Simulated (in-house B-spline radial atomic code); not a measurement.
**Binding energies in the seaborgium ion Sg³⁵⁺**

NIST's tabulated ground configuration is [Xe] 4f14 5d3; each binding energy is the energy of the ion with one electron taken from that subshell, relaxed, less that of the parent. Computed with an all-electron radial atomic-structure program (B-spline basis): Dirac-Hartree-Fock, average of configuration, Fermi nucleus of rms radius 5.96664 fm. Energies include first-order Breit, QED and recoil terms.

| subshell | X-ray name | binding energy (eV) | -ε (eV) | relaxation (eV) |
| --- | --- | --- | --- | --- |
| 1s | K | 165889 | 167222.5 | 103.3 |
| 2s | L1 | 33971.9 | 34213.5 | 54.5 |
| 2p3/2 | L3 | 25070.4 | 25217.0 | 51.9 |
| 3p1/2 | M2 | 9392 | 9461.5 | 27.4 |
| 3p3/2 | M3 | 7494.4 | 7537.1 | 22.4 |
| 4s | N1 | 3544.5 | 3563.3 | 7.4 |
| 4p1/2 | N2 | 3319.4 | 3338.3 | 7.7 |
| 4p3/2 | N3 | 2778.2 | 2788.8 | 5.7 |
| 4f5/2 | N6 | 1880.9 | 1888.4 | 6.9 |
| 4f7/2 | N7 | 1854.4 | 1861.0 | 6.6 |
| 5s | O1 | 1612.7 | 1617.5 | 1.1 |
| 5p1/2 | O2 | 1506 | 1510.6 | 1.1 |
| 5p3/2 | O3 | 1333.2 | 1335.6 | 0.8 |
| 5d | O4,5 | 1164.8 | 1166.2 | 0.7 |

Relaxation = -ε minus the binding energy without Breit, QED and recoil terms.

Emission lines follow as differences of binding energies, with λ = 12398.42 eV·Å / E:

```tsv
line	holes	energy (eV)	wavelength (Å)
K-L3	1s → 2p3/2	140819.0	0.088045
K-M3	1s → 3p3/2	158395.0	0.078275
L1-M3	2s → 3p3/2	26477.5	0.46826
```

(1) What screening constant σ does Moseley's law, E = (3/4)·13.6057 eV·(Z - σ)², need for K-L3?

Moseley's non-relativistic formula needs a falling, then negative, screening constant for heavy elements, because relativity binds the 1s electron more strongly than the formula allows.

(2) What does it cost to remove both a 1s and a 3p3/2 electron?

(3) What does it cost to remove both a 3p1/2 and a 4s electron?

(4) What does it cost to remove two 1s electrons?

Results:

(1) σ = -11.47.

(2) 173600 eV, which is 217.2 eV more than the two single binding energies together.

(3) 13031 eV, which is 94.93 eV more than the two single binding energies together.

(4) 334540 eV, which is 2756 eV more than the two single binding energies together.

Time and hardware: 26 timed runs behind this needed 0.94 to 1.2 s of wall time each (median 0.99 s), on one thread (processor not recorded).
